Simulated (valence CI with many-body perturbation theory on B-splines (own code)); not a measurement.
## Mt⁸⁵⁺: calculated level list

Method: valence CI with perturbative core correlation (CI+MBPT): six valence electrons over a frozen Dirac-Fock core [Ar], a basis of 7 s, 7 p, 8 d, 6 f, 4 g, 1 h functions for each j, with the one-electron correlation potential Σ1, the two-electron term Σ2, the three-electron term Σ3, Breit, model QED; selected CI, second order for the rest, scaled by the run's own slope (own B-spline code, finite nucleus).

The last digits are not significant, and no measured levels were compared; by estimate large intervals hold to a few tenths of a per cent, small ones and those within an open d or f shell to about a per cent. Among the levels kept, up to 420 cm⁻¹ of a level comes from second order outside the variational space, and about a tenth of that is noise between levels of different J, which matters for small intervals. The list stops below the first excitations out of the core. Only levels of the ground parity were solved; by the run's estimate the other parity begins above the list, which can be wrong where configurations are misplaced.

Levels 1 to 8 of 8, with energies above the lowest level, (3d3/2^4 3d5/2^2) J=4. "Leading %" is the weight of the configuration and term that name the level; weights of strongly mixed levels are sums over their largest components and can fall short, and the name can then belong to a minority configuration. In the jj column 3d3/2^4 stands for four electrons in 3d with j = 3/2. Lifetimes count E1, E2, E3, M1 and M2 decay at the calculated energies, and are blank where another channel may lead or the interval is too uncertain; long ones can be off by a factor of two.

```json
{"No.": "1", "Configuration": "3d⁶", "Term": "³F", "J": "4", "E (eV)": "0.00", "Leading %": "43", "g": "1.184", "Lifetime": "", "Leading jj": "3d3/2^4 3d5/2^2 (100 %)"}
{"No.": "2", "Configuration": "3d⁶", "Term": "³P", "J": "2", "E (eV)": "15.32", "Leading %": "34", "g": "1.193", "Lifetime": "8.34 s", "Leading jj": "3d3/2^4 3d5/2^2 (100 %)"}
{"No.": "3", "Configuration": "3d⁶", "Term": "³P", "J": "0", "E (eV)": "51.31", "Leading %": "60", "g": "", "Lifetime": "29.5 ms", "Leading jj": "3d3/2^4 3d5/2^2 (100 %)"}
{"No.": "4", "Configuration": "3d⁶", "Term": "⁵D", "J": "4", "E (eV)": "423.39", "Leading %": "47", "g": "1.169", "Lifetime": "1.23 ns", "Leading jj": "3d3/2^3 3d5/2^3 (100 %)"}
{"No.": "5", "Configuration": "3d⁶", "Term": "⁵D", "J": "3", "E (eV)": "424.82", "Leading %": "50", "g": "1.271", "Lifetime": "1.04 ns", "Leading jj": "3d3/2^3 3d5/2^3 (100 %)"}
{"No.": "6", "Configuration": "3d⁶", "Term": "³H", "J": "6", "E (eV)": "431.84", "Leading %": "62", "g": "1.075", "Lifetime": "13.9 μs", "Leading jj": "3d3/2^3 3d5/2^3 (100 %)"}
{"No.": "7", "Configuration": "3d⁶", "Term": "³G", "J": "5", "E (eV)": "433.85", "Leading %": "63", "g": "1.111", "Lifetime": "5.84 ns", "Leading jj": "3d3/2^3 3d5/2^3 (100 %)"}
{"No.": "8", "Configuration": "3d⁶", "Term": "⁵D", "J": "1", "E (eV)": "434.26", "Leading %": "38", "g": "1.165", "Lifetime": "892 ps", "Leading jj": "3d3/2^3 3d5/2^3 (100 %)"}
```

The ionisation energy to 3d⁵ ²D5/2 of the next ion comes out as 12319 eV (NIST: 12320 ± 220 eV (theoretical)). All 8 levels together are meant to be complete up to 441.69 eV.

Time and hardware: the run behind this needed 2.7 min on one thread of Intel Xeon at 2.3 GHz. The host was shared with other jobs, which can slow a run.
